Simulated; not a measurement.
The structure below was handed to an optimiser as a first guess. [CH2F]+, start shape: T-shaped, trans F/H.

```xyz
4

C     -0.2612     0.0000    -0.0635
F     -0.2612     0.0000     1.2353
H     -0.2612     0.0000    -1.1084
H      0.7837     0.0000    -0.0635
```
Charge +1, spin multiplicity 1.

Q: What does the optimisation end at, by frozen-core CCSD(T)/def2-TZVP, restricted?

A: After 7 energy evaluations the energy has fallen by 77.9 kcal/mol and the intended bonds are there, in a shape that is trigonal planar. The end point (C2v): minimum.

Final geometry:
Distances (Å): C1–F2 1.233, C1–H3 1.096, C1–H4 1.096; angles (°): F2–C1–H3 117.0, F2–C1–H4 117.0, H3–C1–H4 126.0.

Bonds are judged by distance (1.2 times the sum of covalent radii, 1.32 for bridging hydrogen, 1.5 where pieces are held stiffly; atoms across a flat four-ring of two O, N, S or halogen bridges, and doubly bridged s-block atoms, are not joined).
